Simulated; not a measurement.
All-electron atom: Bk in [Xe] 4f14 5d10 5f9 6s1.5 6p6 7s2 7p0.5 (fractional occupations, a model configuration). Calculated with a radial shooting solver on a logarithmic mesh with Libxc functionals: Dirac Kohn-Sham, exchange-only B88, spin-unpolarised, spherical densities, point nucleus; open shells fill j = l - 1/2 first.

Normalised radial functions P(r) = r R(r) (large component), r in bohr:

```
   r/bohr * 6p1/2 (the largest magnitude, 0.86, reaches the edge; | marks zero)
 0.002728                             |*
 0.004516                             | *
 0.007415                             |  *
  0.01218                             |    *
  0.02016                             |     *
   0.0331                             |   *
  0.05479                           * |
  0.08998                     *       |
   0.1489                             | *
   0.2446                             |          *
   0.4016                  *          |
   0.6648                      *      |
    1.092                             |                          *
    1.807                             |                      *
    2.968                             |    *
    4.912                             *
    8.067                             *
    13.25                             *
```

6p1/2: eigenvalue -34.632 eV, 4 radial nodes at r = 0.0477, 0.142, 0.328, 0.733 bohr, <r> = 1.48 bohr, 90 % of the charge inside 2.14 bohr.

Cost: the run behind this took 0.29 s (wall time) on one thread (processor not recorded).
